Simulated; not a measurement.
Reactions of FH₄NOSn, SMILES `[NH2][SnH]([OH])[F]`.

Computed with an electronic-structure code on PBE0-D4/def2-TZVP structures; ΔE is electronic, products minus reactants. CCSD(T)/CBS is the MP2 limit (def2-TZVPP, def2-QZVPP) plus CCSD(T) − MP2 in def2-TZVPP, frozen cores. This one scheme is used for every species, atoms too. Functionals use def2-TZVPP. No spin–orbit coupling; open shells (•) take unrestricted orbitals. Spin–orbit coupling would lower the free atoms: a little for F, O; strongly for Sn. Elements past krypton have def2 core potentials. For Sn outer-core shells are correlated without core-valence functions, so the limit isn't a true one: a few kJ/mol of doubt a bond, and 10 to 20 or more in all where bonds break to atoms. One conformer a species, not always the lowest.

```tsv
reaction	B2PLYP (eV)	PBE0-D4 (eV)	PBE-D4 (eV)	r2SCAN-D4 (eV)
`[NH2][SnH]([OH])[F]` + H₂ → `[NH2][SnH2][OH]` + H–F	0.64	0.55	0.63	0.70
`[NH2][SnH]([OH])[F]` + `BC[SiH3]` → `[BH2][SnH]([OH])[F]` + `NC[SiH3]`	1.37	1.32	1.32	1.42
`[NH2][SnH]([OH])[F]` + `B[SiH](C)[SiH3]` → `[CH3][SnH]([NH2])[F]` + `B[SiH](O)[SiH3]`	-0.41	-0.37	-0.31	-0.35
`[NH2][SnH]([OH])[F]` + H–F → `[OH][SnH]([F])[F]` + NH₃	-0.59	-0.53	-0.57	-0.62
`[NH2][SnH]([OH])[F]` + HCl → `[NH2][SnH]([OH])[Cl]` + H–F	-0.29	-0.38	-0.32	-0.30
`[NH2][SnH]([OH])[F]` → `[OH]`• + `[NH2][SnH][F]`•	3.97	3.91	3.96	3.84
`[NH2][SnH]([OH])[F]` + `CCS` → `[NH2][SnH]([OH])[SH]` + `CCF`	0.31	0.24	0.26	0.28
`[NH2][SnH]([OH])[F]` → F• + 4 H• + N• + O• + Sn•	26.08	25.99	26.94	26.29
`[NH2][SnH]([OH])[F]` + silanol → `[NH2][SnH]([F])[O][SiH3]` + H₂O	-0.14	-0.16	-0.12	-0.15
`[NH2][SnH]([OH])[F]` + H₂ → `[NH2][SnH2][F]` + H₂O	0.09	0.02	0.09	0.14
```

Question: Give the CCSD(T)/CBS values in the same order. (Estimate.)

Answer: the program gave: 0.61, 1.39, -0.41, -0.50, -0.36, 4.29, 0.34, 26.81, -0.23, 0.12 eV.

Largest T1 diagnostic: 0.018, for `[NH2][SnH][F]`•.

Wall times of runs on species here (2 to 13 atoms): CCSD(T)/def2-QZVPP single point (7 runs), 0.15 to 10 s each on 2 threads, plus one NVIDIA H100 GPU for one of the runs; PBE0-D4/def2-TZVP vibrational analysis (21 runs), 0.15 s to 2.7 min each on 2 to 4 threads. They ran on various AMD EPYC, Arm Neoverse and Intel Xeon processors (where recorded). Some hosts and some GPUs were shared, and the program was a development build.
